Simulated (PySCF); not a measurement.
Ca, charge +1, doublet.

The PySCF input:
```python
from pyscf import gto, scf, dft

mol = gto.Mole()
mol.atom = '''
    Ca    0.000000    0.000000    0.000000
'''
mol.basis = 'sto-3g'
mol.charge = 1
mol.spin = 1
mol.verbose = 4
mol.build()

mf = dft.UKS(mol)
mf.xc = 'tpss'
mf.kernel()
mf.analyze()
```

Task: Estimate the number of basis functions that TPSS/STO-3G (PySCF) returns for this input.

Result: 13

Task: Predict the total energy from TPSS/STO-3G.

Result: -670.537538 Ha

These values belong to the state on which the SCF converged, which isn't shown to be the lowest.
